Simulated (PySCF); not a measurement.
## Radial density of Lr²⁺ (lawrencium, charge +2)

M06-L, [Rn] 5f14 7s1, 2S determinant. Calculation: PySCF 2.14, in cc-pVDZ-X2C; scalar relativity by spin-free X2C-1e.

| r (bohr) | 4πr²ρ (e/bohr) | 4πr²(ρα − ρβ) |
| --- | --- | --- |
| 0.0111 | 139.7 | -0.0001 |
| 0.0187 | 146.8 | 0.0021 |
| 0.0315 | 207.7 | 0.0066 |
| 0.0530 | 173.0 | -0.0001 |
| 0.0891 | 198.1 | 0.0126 |
| 0.150 | 147.2 | 0.0048 |
| 0.252 | 155.4 | 0.0104 |
| 0.424 | 61.33 | 0.0464 |
| 0.713 | 49.51 | 0.0362 |
| 1.20 | 18.75 | 0.0212 |
| 2.02 | 3.670 | 0.2533 |
| 3.40 | 0.4536 | 0.3674 |
| 5.71 | 0.01589 | 0.0158 |
| 9.61 | 2.100e-05 | 0.0000 |

Densities and radii are taken from the X2C orbitals without a picture-change correction, which distorts them close to the nucleus.

Spin-orbit coupling, which splits the p, d and f shells strongly at this Z, is absent.
